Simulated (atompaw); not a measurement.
**Cutoff test, Te (Z = 52), PAW (atompaw)**

```json
{
 "Element": "Te",
 "Generator": "atompaw 4.2.0.5",
 "Type": "PAW",
 "Functional": "PBE",
 "Relativity": "scalar-relativistic",
 "Frozen core": "[Kr]",
 "Valence charge": "16",
 "Reference configuration": "4d10 5s2 5p4",
 "Partial waves": "5s (bound): rc 2.05 bohr; 5s channel at -0.25 Ry: rc 1.70 bohr; 5p (bound): rc 2.05 bohr; 5p channel at 2.8 Ry: rc 2.05 bohr; 4d (bound): rc 2.05 bohr; 4d channel at -2 Ry: rc 2.05 bohr",
 "Local potential": "bessel scheme, radius 2.00 bohr",
 "Core correction": "smooth core density matched at 2.05 bohr",
 "Augmentation charge": "gaussian compensation charge, radius 2.05 bohr; PAW radius 2.05 bohr; waves and projectors: custom polynom2 7 10 vanderbiltortho"
}
```

The pseudo-atom Hamiltonian at the reference potential is diagonalised in spherical Bessel functions j_l(qr) that vanish at 20 bohr, with q² up to the cutoff. All-electron valence levels (Ry): 5s -1.1105, 5p -0.4376, 4d -3.0614.

How do the lowest levels (Ry) of each channel move with the cutoff, and are there ghosts?

```json
{"cutoff (Ry)": "8", "s #1": "-1.1078", "p #1": "-0.4349", "d #1": "-1.9739", "d #2": "0.0587", "f #1": "0.1126", "Σ f·Δε (mRy)": "10891.1"}
{"cutoff (Ry)": "15", "s #1": "-1.1103", "p #1": "-0.4372", "d #1": "-3.0046", "d #2": "0.0566", "f #1": "0.1126", "Σ f·Δε (mRy)": "570.3"}
{"cutoff (Ry)": "25", "s #1": "-1.1105", "p #1": "-0.4376", "d #1": "-3.0612", "d #2": "0.0564", "f #1": "0.1126", "Σ f·Δε (mRy)": "2.6"}
{"cutoff (Ry)": "45", "s #1": "-1.1105", "p #1": "-0.4376", "d #1": "-3.0613", "d #2": "0.0564", "f #1": "0.1126", "Σ f·Δε (mRy)": "1.4"}
{"cutoff (Ry)": "60", "s #1": "-1.1105", "p #1": "-0.4376", "d #1": "-3.0613", "d #2": "0.0564", "f #1": "0.1126", "Σ f·Δε (mRy)": "1.2"}
{"cutoff (Ry)": "90", "s #1": "-1.1105", "p #1": "-0.4376", "d #1": "-3.0614", "d #2": "0.0564", "f #1": "0.1126", "Σ f·Δε (mRy)": "0.5"}
{"cutoff (Ry)": "400", "s #1": "-1.1105", "p #1": "-0.4376", "d #1": "-3.0614", "d #2": "0.0564", "f #1": "0.1126", "Σ f·Δε (mRy)": "0.0"}
```

Result: no extra level below or beside the all-electron valence levels (s, p, d, f tested); 10 mRy is reached at 25 Ry and 1 mRy at 70 Ry.

The atompaw run behind this took 7.2 s on one thread (processor not recorded).
